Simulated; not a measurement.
Reactions of CH9BSiSn, SMILES `[SiH3]B[CH2][SnH3]`.

Program: an electronic-structure code. Geometries: PBE0-D4/def2-TZVP. ΔE: electronic, gas phase. CCSD(T)/CBS adds triple-zeta CCSD(T) − MP2 to the extrapolated MP2 energy (def2 sets, frozen cores). This one scheme is used for every species. Functionals use def2-TZVPP. Elements past krypton have def2 core potentials. For Ge, In, Sn outer-core shells are correlated without core-valence functions, which leaves a few kJ/mol of doubt a bond. Scalar relativity is left out up to krypton. One conformer a species, not always the lowest.

```tsv
reaction	ωB97X-V (eV)	ωB97M-V (eV)	HF/CBS(def2) (eV)
`[SiH3]B[CH2][SnH3]` + `[SiH3]S` → `[SiH3]BS[SiH3]` + `[CH3][SnH3]`	-0.63	-0.59	-0.69
`[SiH3]B[CH2][SnH3]` + `[OH][AlH][CH2]F` → `F[CH2][AlH][O][SiH3]` + `B[CH2][SnH3]`	-1.22	-1.24	-1.62
`[SiH3]B[CH2][SnH3]` + `C=N` → `C=NB[SiH3]` + `[CH3][SnH3]`	-0.96	-0.96	-0.98
`[SiH3]B[CH2][SnH3]` + `[NH2][InH2]` → `[NH2][SnH3]` + `[SiH3]B[CH2][InH2]`	0.11	0.07	0.26
`[SiH3]B[CH2][SnH3]` + `O=CO` → `O=C[O][SnH3]` + `CB[SiH3]`	-0.36	-0.29	-0.55
`[SiH3]B[CH2][SnH3]` + SiH₄ → `[SiH3]B[SiH3]` + `[CH3][SnH3]`	0.54	0.63	0.41
`[SiH3]B[CH2][SnH3]` + `OB1N[SiH2]1` → `[SiH3]OB1N[SiH2]1` + `B[CH2][SnH3]`	-1.10	-1.12	-1.47
`[SiH3]B[CH2][SnH3]` + HCl → `ClB[CH2][SnH3]` + SiH₄	-1.18	-1.19	-1.39
`[SiH3]B[CH2][SnH3]` + `FCS` → `FC[S][SnH3]` + `CB[SiH3]`	-0.45	-0.40	-0.65
`[SiH3]B[CH2][SnH3]` + `[Cl][GeH3]` → `[SiH3][BH][GeH2][Cl]` + `[CH3][SnH3]`	0.40	0.46	0.28
```

(1) Give the CCSD(T)/CBS values in the same order. (Estimate.)

Largest T1 diagnostic: 0.017, for `C=NB[SiH3]`.

## Answers

(1) The program gave: -0.58, -1.20, -0.88, 0.05, -0.24, 0.63, -1.10, -1.12, -0.35, 0.44 eV.

Wall times of runs on species here (2 to 13 atoms): PBE0-D4/def2-TZVPP single point (25 runs), 0.2 to 13 s each; PBE0-D4/def2-TZVP vibrational analysis (21 runs), 1.5 s to 6.1 min each. They ran on 2 to 4 threads of various AMD EPYC, Arm Neoverse and Intel Xeon processors (where recorded). Some hosts were shared with other jobs. The program was a development build.
